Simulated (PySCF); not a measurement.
PySCF input (CCSD(T)/cc-pVDZ):

```python
from pyscf import gto, scf, mp, cc as ccmod

mol = gto.M(
    atom='''
    N    -0.00000000   -0.00000000   -1.03778016
    S     0.00000000    0.00000000    0.45402882
    ''',
    basis='cc-pvdz',
    charge=0,
    spin=1,
    symmetry='C2v',
    verbose=4,
)

mf = scf.UHF(mol)
mf.conv_tol = 1e-10
mf.max_cycle = 100
mf.kernel()
mp2 = mp.MP2(mf, frozen=6).run()
cc = ccmod.CCSD(mf, frozen=6)
cc.max_cycle = 100
cc.kernel()
et = cc.ccsd_t()
print(f'E(CCSD(T)) = {cc.e_tot + et:.9f}')
```

From its output:

```
  HOMO = -0.361420402104  LUMO = 0.0368720465949  gap/eV = 10.83809
cycle= 97 E= -451.908346595175  delta_E= -2.36e-07  |g|= 3.45e-05  |ddm|= 0.00489
alpha HOMO (B1) = -0.361406672121127  LUMO (B2) = 0.0520874386874386
beta  HOMO (B1) = -0.448111899171519  LUMO (B2) = 0.0367566211077657
  HOMO = -0.361406672121  LUMO = 0.0367566211078  gap/eV = 10.83458
cycle= 98 E= -451.908346360095  delta_E= 2.35e-07  |g|= 3.07e-05  |ddm|= 0.00488
alpha HOMO (B1) = -0.361392651710046  LUMO (B2) = 0.0527623764183525
beta  HOMO (B1) = -0.448092480948883  LUMO (B2) = 0.0366554924841895
  HOMO = -0.36139265171  LUMO = 0.0366554924842  gap/eV = 10.83144
cycle= 99 E= -451.908346111083  delta_E= 2.49e-07  |g|= 3.86e-05  |ddm|= 0.00484
alpha HOMO (B1) = -0.361384570793643  LUMO (B2) = 0.053151556240552
beta  HOMO (B1) = -0.448081523725356  LUMO (B2) = 0.0366039377123006
  HOMO = -0.361384570794  LUMO = 0.0366039377123  gap/eV = 10.82982
cycle= 100 E= -451.908345928924  delta_E= 1.82e-07  |g|= 4.83e-05  |ddm|= 0.00275
SCF not converged.
SCF energy = -451.908345928924 after 100 cycles  <S^2> = 0.86938996  2S+1 = 2.1160245

******** <class 'pyscf.mp.ump2.UMP2'> ********
nocc = (np.int64(6), np.int64(5)), nmo = (26, 26)
frozen orbitals 6
Init E(MP2) = -0.267307486458533
cycle = 1  E_corr(MP2) = -0.267307167401811  dE = 3.19056722e-07  norm(t2) = 2.95265e-06
```

Convergence was not reached.

The determinant is spin-contaminated: <S^2> is 0.87 against 0.75 for a pure state.
